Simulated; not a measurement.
closo-1,2-C2B3 (C2H5B3), relaxed as a singlet with RKS r2SCAN-D4/def2-SVP, starting from the GFN2-xTB geometry. Force threshold 0.02 eV/Å.

Another isomer (singlet) lies 1.50 eV lower at PBE0-D4/def2-TZVP; other spin states weren't run for this one.

Start:

| atom | x (Å) | y (Å) | z (Å) |
| --- | --- | --- | --- |
| B1 | 0.706 | -0.043 | 0.838 |
| B2 | 0.924 | -0.256 | -0.788 |
| B3 | -0.124 | 0.984 | -0.468 |
| C4 | -0.445 | -0.715 | -0.281 |
| C5 | -0.798 | 0.296 | 0.739 |
| H6 | -1.093 | -1.541 | -0.519 |
| H7 | 1.330 | -0.307 | 1.780 |
| H8 | -1.681 | 0.350 | 1.344 |
| H9 | 1.649 | -0.690 | -1.589 |
| H10 | -0.468 | 1.923 | -1.057 |

| step | energy (eV) | largest force component (eV/Å) | SCF passes |
| --- | --- | --- | --- |
| 1 | -4176.9938 | 1.204 | 26 |
| 2 | -4177.0942 | 0.480 | 31 |
| 3 | -4177.1107 | 0.111 | 31 |
| 4 | -4177.1133 | 0.213 | 31 |
| 5 | -4177.1149 | 0.049 | 32 |
| 6 | -4177.1150 | 0.029 | 32 |
| 7 (rejected) | -4177.1087 | 0.166 | 30 |
| 8 | -4177.1152 | 0.009 | 32 |

Force components are those of the run's own axes.

End:

```csv
atom,x (Å),y (Å),z (Å)
B1,0.662,-0.040,0.850
B2,0.913,-0.288,-0.806
B3,-0.155,0.973,-0.438
C4,-0.451,-0.718,-0.279
C5,-0.831,0.294,0.759
H6,-1.103,-1.562,-0.528
H7,1.395,-0.289,1.762
H8,-1.723,0.357,1.374
H9,1.703,-0.675,-1.611
H10,-0.410,1.948,-1.082
```

By distances, no bond broke or formed. The bond that changes most is B1–B2, from 1.65 to 1.69 Å (atoms count from 1).

No frequencies were taken in this run, so the end may be a saddle point.

It took 25 s on 2 threads of Arm Neoverse V1 on a shared host.
